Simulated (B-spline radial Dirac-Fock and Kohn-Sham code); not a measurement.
# Elastic scattering of 300 keV electrons by the free curium atom

Level of theory: relativistic (Dirac) partial waves in the static field of the Dirac-Fock atom with Furness-McCarthy exchange, without polarisation or absorption potentials; a B-spline atomic structure program.

The run's input, task.json:

```json
{"items": [{
  "Z": 96,
  "q": 0,
  "cfg": [[1, 0, 2], [2, 0, 2], [2, 1, 6], [3, 0, 2], [3, 1, 6], [3, 2, 10], [4, 0, 2], [4, 1, 6], [4, 2, 10], [4, 3, 14], [5, 0, 2], [5, 1, 6], [5, 2, 10], [5, 3, 7], [6, 0, 2], [6, 1, 6], [6, 2, 1], [7, 0, 2]],
  "A": 247,
  "rrms": 5.8153,
  "do": "elastic",
  "energies": [[300000, 0]],
  "theta": [0, 1, 2, 3, 5, 7, 10, 15, 20, 25, 30, 40, 50, 60, 70, 80, 90, 100, 110, 120, 130, 140, 150, 160, 170, 180]
}]}
```

Launch: `python xray2_run.py task.json out`

| θ (°) | dσ/dΩ (a₀²/sr) | Sherman function |
| --- | --- | --- |
| 0 | 2540 | 0.000 |
| 1 | 120 | 0.000 |
| 2 | 17.5 | 0.000 |
| 3 | 4.97 | 0.000 |
| 5 | 0.931 | 0.000 |
| 7 | 0.295 | 0.000 |
| 10 | 0.0832 | 0.001 |
| 15 | 0.0191 | 0.005 |
| 20 | 0.00666 | 0.011 |
| 25 | 0.00295 | 0.019 |
| 30 | 0.00155 | 0.026 |
| 40 | 0.000599 | 0.027 |
| 50 | 0.000309 | 0.000 |
| 60 | 0.000188 | -0.053 |
| 70 | 0.000126 | -0.125 |
| 80 | 8.92e-05 | -0.210 |
| 90 | 6.57e-05 | -0.301 |
| 100 | 4.96e-05 | -0.393 |
| 110 | 3.82e-05 | -0.480 |
| 120 | 2.99e-05 | -0.552 |
| 130 | 2.38e-05 | -0.598 |
| 140 | 1.94e-05 | -0.603 |
| 150 | 1.63e-05 | -0.549 |
| 160 | 1.42e-05 | -0.425 |
| 170 | 1.30e-05 | -0.234 |
| 180 | 1.26e-05 | 0.000 |

**Question.** What integrated cross sections go with this distribution?

**Answer.** The total elastic cross section is 0.648 a₀², the first transport cross section 0.00145 a₀² and the second, weighted with (3/2) sin²θ, 0.00332 a₀². The mean deflection is ⟨1 − cos θ⟩ = 0.00224, and 0.032 % of the collisions scatter beyond 90°.

Phase shifts modulo π (rad) for κ = −1 to −5: 1.088, -0.050, -0.550, -0.867, -1.096.

Values without a named source are computed, but for edge energies of neutral atoms, which are taken from tables.
